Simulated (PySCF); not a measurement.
Intended: C$_{4}$H$_{7}$O$_{2}$, doublet, geometry from GFN2-xTB, B3LYP/3-21G in PySCF.

PySCF was given this input:
```python
from pyscf import gto, scf, dft

mol = gto.Mole()
mol.atom = '''
C     2.03808546   -0.02374396    0.44977087
C     1.36904168    0.21242418   -0.83209906
O    -0.00176593   -0.27401931   -0.86901034
C    -0.76179058    0.01957514    0.18237362
C    -2.16946993   -0.48643755   -0.00846824
O    -0.36942001    0.61570237    1.15131265
H     2.45168114    0.78541232    1.01386328
H     2.01397120   -1.00413598    0.88465910
H     1.83135593   -0.34816588   -1.65651272
H     1.35380727    1.27771201   -1.08252519
H    -2.17785247   -1.31986617   -0.70358173
H    -2.77431590    0.32152721   -0.41601349
H    -2.29393678   -0.57356276    0.27974103
'''
mol.basis = '3-21g'
mol.charge = 0
mol.spin = 1
mol.verbose = 4
mol.build()

mf = dft.UKS(mol)
mf.xc = 'b3lyp'
mf.kernel()
mf.analyze()
```

The log (banner, timings and long lists left out):

```
PySCF version 2.14.0

[INPUT] verbose = 4
[INPUT] num. atoms = 13
[INPUT] num. electrons = 47
[INPUT] charge = 0
[INPUT] spin (= nelec alpha-beta = 2S) = 1
[INPUT] symmetry False subgroup None
[INPUT] Mole.unit = angstrom
[INPUT] Symbol           X                Y                Z      unit          X                Y                Z       unit  Magmom
[...]
nuclear repulsion = 249.355632975688
number of shells = 44
number of NR pGTOs = 111
number of NR cGTOs = 68
basis = 3-21g
ecp = {}

******** <class 'pyscf.dft.uks.UKS'> ********
method = UKS
initial guess = minao
damping factor = 0
level_shift factor = 0
DIIS = <class 'pyscf.scf.diis.CDIIS'>
diis_start_cycle = 1
diis_space = 8
diis_damp = 0
SCF conv_tol = 1e-09
SCF conv_tol_grad = None
SCF max_cycles = 50
direct_scf = True
direct_scf_tol = 1e-13
number electrons alpha = 24  beta = 23
XC library pyscf.dft.libxc version 7.1.2
    S. Lehtola, C. Steigemann, M. J. T. Oliveira, and M. A. L. Marques,  SoftwareX 7, 1–5 (2018)
XC functionals = b3lyp
    P. J. Stephens, F. J. Devlin, C. F. Chabalowski, and M. J. Frisch,  J. Phys. Chem. 98, 11623 (1994)
radial grids:
    Treutler-Ahlrichs [JCP 102, 346 (1995); DOI:10.1063/1.469408] (M4) radial grids

becke partition: Becke, JCP 88, 2547 (1988); DOI:10.1063/1.454033
pruning grids: <function nwchem_prune>
grids dens level: 3
symmetrized grids: False
atomic radii adjust function: <function treutler_atomic_radii_adjust>
small_rho_cutoff = 0
Set gradient conv threshold to 3.16228e-05
tot grids = 153296
init E= -304.10236176942

cycle= 1 E= -302.08175777508  delta_E= 2.02  |g|= 0.846  |ddm|= 3.34
cycle= 2 E= -301.636213672858  delta_E= 0.446  |g|= 1.35  |ddm|= 2.33
cycle= 3 E= -302.328894850981  delta_E= -0.693  |g|= 0.398  |ddm|= 1.64
cycle= 4 E= -302.391152441693  delta_E= -0.0623  |g|= 0.0645  |ddm|= 0.45
cycle= 5 E= -302.392105296826  delta_E= -0.000953  |g|= 0.039  |ddm|= 0.115
cycle= 6 E= -302.392716237146  delta_E= -0.000611  |g|= 0.00589  |ddm|= 0.0693
cycle= 7 E= -302.392734171389  delta_E= -1.79e-05  |g|= 0.0019  |ddm|= 0.0142
cycle= 8 E= -302.392736783257  delta_E= -2.61e-06  |g|= 0.000699  |ddm|= 0.00425
cycle= 9 E= -302.392737092086  delta_E= -3.09e-07  |g|= 0.000296  |ddm|= 0.00131
cycle= 10 E= -302.392737142621  delta_E= -5.05e-08  |g|= 4.85e-05  |ddm|= 0.00054
cycle= 11 E= -302.392737144494  delta_E= -1.87e-09  |g|= 2.18e-05  |ddm|= 0.000113
cycle= 12 E= -302.392737144756  delta_E= -2.62e-10  |g|= 8.45e-06  |ddm|= 3.31e-05
[...]
converged SCF energy = -302.392737144788  <S^2> = 0.75354217  2S+1 = 2.003539
Total Energy =                        -302.392737144788498
[...]
spin_pop of  4 C 2pz       0.00018
spin_pop of  4 C 3px       0.00002
spin_pop of  4 C 3py       0.00005
spin_pop of  4 C 3pz       0.00001
spin_pop of  5 O 1s       -0.00000
spin_pop of  5 O 2s        0.00291
spin_pop of  5 O 3s       -0.00006
spin_pop of  5 O 2px       0.03988
spin_pop of  5 O 2py       0.00234
spin_pop of  5 O 2pz       0.00302
spin_pop of  5 O 3px      -0.00001
spin_pop of  5 O 3py       0.00002
spin_pop of  5 O 3pz       0.00004
spin_pop of  6 H 1s       -0.02789
spin_pop of  6 H 2s        0.00044
spin_pop of  7 H 1s       -0.02912
spin_pop of  7 H 2s        0.00040
spin_pop of  8 H 1s        0.03710
spin_pop of  8 H 2s        0.00016
spin_pop of  9 H 1s        0.00307
spin_pop of  9 H 2s        0.00003
spin_pop of  10 H 1s       -0.00006
spin_pop of  10 H 2s        0.00006
spin_pop of  11 H 1s       -0.00050
spin_pop of  11 H 2s        0.00002
spin_pop of  12 H 1s       -0.00010
spin_pop of  12 H 2s        0.00009
 ** Mulliken Spin Density (per atom)  **
spin density of  0 C =      0.95845
spin density of  1 C =     -0.03951
spin density of  2 O =      0.04271
spin density of  3 C =     -0.00380
spin density of  4 C =      0.01030
spin density of  5 O =      0.04813
spin density of  6 H =     -0.02744
spin density of  7 H =     -0.02871
spin density of  8 H =      0.03726
spin density of  9 H =      0.00310
spin density of  10 H =      0.00000
spin density of  11 H =     -0.00048
spin density of  12 H =     -0.00001
 ** Mulliken pop alpha/beta on meta-lowdin orthogonal AOs **
 ** Mulliken pop       alpha | beta **
In total            24.00000 | 23.00000
 ** Mulliken atomic charges   ( Nelec_alpha | Nelec_beta ) **
charge of  0C =     -0.22260  (     3.59052      2.63207 )
charge of  1C =      0.00819  (     2.97615      3.01566 )
charge of  2O =     -0.32945  (     4.18608      4.14337 )
charge of  3C =      0.49149  (     2.75236      2.75615 )
charge of  4C =     -0.57488  (     3.29259      3.28229 )
charge of  5O =     -0.36972  (     4.20893      4.16079 )
charge of  6H =      0.11471  (     0.42893      0.45637 )
charge of  7H =      0.10631  (     0.43249      0.46120 )
charge of  8H =      0.11810  (     0.45958      0.42232 )
charge of  9H =      0.10697  (     0.44806      0.44497 )
charge of  10H =      0.18320  (     0.40840      0.40840 )
charge of  11H =      0.18577  (     0.40688      0.40735 )
charge of  12H =      0.18192  (     0.40904      0.40905 )
Dipole moment(X, Y, Z, Debye):  0.07562, -0.31812, -1.71852
```

Task: Find the mistake and give the fix.

Result: Atom 13 was placed far too close to atom 5. The run ends without an error, but with the wrong result: -302.39274 Eh against -305.33475 Eh for the correct input (2.94 Eh). Signs: nuclear repulsion 249.36 Eh in place of 241.19 Eh. Mend: move it back to a bonding distance.
```diff
 mol.atom = '''
-C     2.03808546   -0.02374396    0.44977087
-C     1.36904168    0.21242418   -0.83209906
-O    -0.00176593   -0.27401931   -0.86901034
-C    -0.76179058    0.01957514    0.18237362
-C    -2.16946993   -0.48643755   -0.00846824
-O    -0.36942001    0.61570237    1.15131265
-H     2.45168114    0.78541232    1.01386328
-H     2.01397120   -1.00413598    0.88465910
-H     1.83135593   -0.34816588   -1.65651272
-H     1.35380727    1.27771201   -1.08252519
-H    -2.17785247   -1.31986617   -0.70358173
-H    -2.77431590    0.32152721   -0.41601349
-H    -2.29393678   -0.57356276    0.27974103
+    C     2.038085   -0.023744    0.449771
+    C     1.369042    0.212424   -0.832099
+    O    -0.001766   -0.274019   -0.869010
+    C    -0.761791    0.019575    0.182374
+    C    -2.169470   -0.486438   -0.008468
+    O    -0.369420    0.615702    1.151313
+    H     2.451681    0.785412    1.013863
+    H     2.013971   -1.004136    0.884659
+    H     1.831356   -0.348166   -1.656513
+    H     1.353807    1.277712   -1.082525
+    H    -2.177852   -1.319866   -0.703582
+    H    -2.774316    0.321527   -0.416013
+    H    -2.584359   -0.776855    0.952229
 '''
```
